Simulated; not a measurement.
All-electron atom: Ac2+ in [Rn] 7s1. All-electron calculation, Dirac Kohn-Sham, LDA (Slater exchange, Perdew-Wang correlation), spin-unpolarised, spherical densities, finite nucleus; Fermi nuclear charge, rms radius 5.6697 fm. Program: a radial shooting solver on a logarithmic mesh with Libxc functionals.

Normalised radial functions P(r) = r R(r) (large component), r in bohr:

| r | 6p1/2 |
|---|---|
| 0.003209 | 0.0273 |
| 0.004384 | 0.0382 |
| 0.005989 | 0.0535 |
| 0.008248 | 0.0750 |
| 0.01127 | 0.1017 |
| 0.01539 | 0.1315 |
| 0.0212 | 0.1568 |
| 0.02896 | 0.1594 |
| 0.03957 | 0.1161 |
| 0.05449 | 0.0069 |
| 0.07444 | -0.1380 |
| 0.1025 | -0.2253 |
| 0.14 | -0.1243 |
| 0.1913 | 0.1479 |
| 0.2635 | 0.3179 |
| 0.36 | 0.0857 |
| 0.4918 | -0.3566 |
| 0.6772 | -0.4246 |
| 0.9252 | 0.1044 |
| 1.264 | 0.7220 |
| 1.741 | 0.8726 |
| 2.378 | 0.5720 |
| 3.275 | 0.2142 |
| 4.474 | 0.0446 |
| 6.112 | 0.0042 |
| 8.417 | 0.0001 |
| 11.5 | 0.0000 |

6p1/2: eigenvalue -39.160 eV, 4 radial nodes at r = 0.0554, 0.163, 0.383, 0.882 bohr, <r> = 1.79 bohr, 90 % of the charge inside 2.57 bohr.

Cost: the calculation behind this took 0.16 s on one thread of Arm Neoverse V2. The host was shared with other jobs.
